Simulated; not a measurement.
All-electron atom: Db XVI in [Xe] 4f14 5d10 5f(5/2: 6, 7/2: 3) 6s1 6p(1/2: 2, 3/2: 0) (not the ground configuration). All-electron calculation, Dirac Kohn-Sham, PBE, spin-unpolarised, spherical densities, finite nucleus; Fermi nuclear charge, rms radius 5.96 fm (estimated from 0.836 A^(1/3) + 0.57 fm). Program: a radial shooting solver on a logarithmic mesh with Libxc functionals.

Spin-orbit splittings of the eigenvalues, e(l+1/2) - e(l-1/2), with zeta = 2 splitting/(2l+1) and mean radii in bohr:

2p: occ. 6; splitting (eV) 7571; zeta (eV) 5048; <r> j=l-1/2 0.03592; <r> j=l+1/2 0.04810
3p: occ. 6; splitting (eV) 1804; zeta (eV) 1202; <r> j=l-1/2 0.1111; <r> j=l+1/2 0.1328
3d: occ. 10; splitting (eV) 332.0; zeta (eV) 132.8; <r> j=l-1/2 0.1136; <r> j=l+1/2 0.1197
4p: occ. 6; splitting (eV) 501.0; zeta (eV) 334.0; <r> j=l-1/2 0.2530; <r> j=l+1/2 0.2934
4d: occ. 10; splitting (eV) 86.14; zeta (eV) 34.46; <r> j=l-1/2 0.2858; <r> j=l+1/2 0.2970
4f: occ. 14; splitting (eV) 24.65; zeta (eV) 7.042; <r> j=l-1/2 0.2775; <r> j=l+1/2 0.2828
5p: occ. 6; splitting (eV) 138.1; zeta (eV) 92.08; <r> j=l-1/2 0.5248; <r> j=l+1/2 0.6036
5d: occ. 10; splitting (eV) 20.92; zeta (eV) 8.369; <r> j=l-1/2 0.6427; <r> j=l+1/2 0.6661
5f: occ. 9; splitting (eV) 4.404; zeta (eV) 1.258; <r> j=l-1/2 0.7675; <r> j=l+1/2 0.7799
6p: occ. 2; splitting (eV) 37.24; zeta (eV) 24.83; <r> j=l-1/2 1.051; <r> j=l+1/2 1.187

Timing: the calculation behind this needed 0.28 s (wall time) on one thread (processor not recorded).
